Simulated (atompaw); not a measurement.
## What one change does to a pseudopotential (einsteinium, PAW (atompaw))

| Quantity | Value |
| --- | --- |
| Element | Es |
| Generator | atompaw 4.2.0.5 |
| Type | PAW |
| Functional | PBE |
| Relativity | scalar-relativistic |
| Frozen core | [Xe] 4f14 5d10 6s2 |
| Valence charge | 19 |
| Reference configuration | 5f10 6p6 6d0 7s0 7p0 (charge +3) |
| Partial waves | 7s (bound, empty): rc 3.00 bohr; 7s channel at 0.25 Ry: rc 2.25 bohr; 6p (bound): rc 2.65 bohr; 7p (bound, empty): rc 2.70 bohr; 6d (bound, empty): rc 3.00 bohr; 6d channel at -0.6 Ry: rc 3.00 bohr; 5f (bound): rc 0.85 bohr; 5f channel at -1.45 Ry: rc 0.85 bohr |
| Local potential | vpsmatchnc scheme with l = 4 at -0.5 Ry, radius 2.75 bohr |
| Core correction | smooth core density matched at 1.60 bohr |
| Augmentation charge | besselshape compensation charge, radius 2.95 bohr; PAW radius 3.00 bohr; waves and projectors: custom polynom vanderbiltortho |

All-electron outer shells of the reference configuration (PBE, scalar-relativistic, ld1.x):

| shell | level (eV) | outermost node (bohr) | outermost maximum (bohr) |
| --- | --- | --- | --- |
| 5d | -161.84 | 0.38 | 0.69 |
| 6s | -87.16 | 0.67 | 1.15 |
| 6p | -52.25 | 0.77 | 1.41 |
| 5f | -33.87 | 0.38 | 0.84 |
| 7s | -24.26 | 1.49 | 2.73 |
| 6d | -23.45 | 0.92 | 1.95 |
| 7p | -17.02 | 1.86 | 3.46 |

Change: all radii scaled by about 1.23 (s 3.68, p 3.24, d 3.68, f 1.04 bohr); local potential vpsmatchnc scheme with l = 4 at -0.5 Ry, radius 3.38 bohr; augmentation besselshape compensation charge, radius 3.62 bohr; PAW radius 3.68 bohr; waves and projectors: custom polynom vanderbiltortho; core correction smooth core density matched at 1.96 bohr.

Cutoffs: the cutoffs (Ry, on a coarse ladder) from which the occupation-weighted sum of valence levels, in a spherical-Bessel basis at the reference potential, stays within 10 and 1 mRy of its value at 400 Ry; they do not see the model core or the augmentation charge, which bear on the density cutoff.

Task: What does the change do?

Result: The potential gets softer (230 Ry and 300 Ry → 180 Ry and 300 Ry); both files keep a bound ghost (s). A larger radius leaves more room for a smooth pseudo-wave, so fewer plane waves are needed.

```tsv
quantity	base	changed
cutoff, loose	230 Ry	180 Ry
cutoff, tight	300 Ry	300 Ry
loose cutoff by channel (10 mRy a level)	p 10 Ry, f 140 Ry	p 6 Ry, f 100 Ry
bound ghosts	s	s
lowest overlap eigenvalue by channel	s 0.02, p 0.80, d 0.90, f 1.00	s 0.14, p 0.75, d 0.86, f 0.99
```

 A true bound ghost makes a file unfit for plane-wave use even where its test errors are small: the radial tests pick states by their node count and pass the ghost by. The cutoffs see the waves, projectors and local potential, not the compensation charge or the core.

Timing: of two timed runs behind this, the shorter needed 14 s of wall time and the longer 15 s, on one thread (processor not recorded).
